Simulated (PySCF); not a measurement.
In2(mu-F)2(Cl)4 (Cl₄F₂In₂), SMILES [F][In]([Cl])[Cl].[F][In]([Cl])[Cl] (of the two monomers; the molecule is their bridged dimer), neutral, multiplicity 1. Atoms are numbered in the order given.

```xyz
8

In     0.0000     0.0000     1.6729
In     0.0000     0.0000    -1.6729
F     -1.2940     0.0000     0.0000
Cl     0.0000     2.0984     2.6384
Cl     0.0000    -2.0984     2.6384
F      1.2940     0.0000     0.0000
Cl     0.0000     2.0984    -2.6384
Cl     0.0000    -2.0984    -2.6384
```
Charge 0, spin multiplicity 1.

Geometry: PBE0-D3(BJ)/def2-SVP. The isomer is the one that the SMILES or the coordinates give; other isomers of the formula were not compared. The def2 effective core potentials stand for the cores of In; spin–orbit coupling is left out.

Computed with M06-2X/def2-SVP run with PySCF.

ESP charges are fitted to the potential on shells at 1.4 to 2.0 van der Waals radii. Atomic charges (e):

```tsv
atom	ESP fit	Mulliken
In1	0.77	…
In2	0.77	…
F3	-0.30	…
Cl4	-0.23	…
Cl5	-0.23	…
F6	-0.30	…
Cl7	-0.23	…
Cl8	-0.23	…
```

Some entries are withheld; supply them. (An estimate is asked for; the answer gives what the named calculation found.)


- In1, Mulliken: 1.01
- In2, Mulliken: 1.01
- F3, Mulliken: -0.48
- Cl4, Mulliken: -0.26
- Cl5, Mulliken: -0.26
- F6, Mulliken: -0.48
- Cl7, Mulliken: -0.26
- Cl8, Mulliken: -0.26
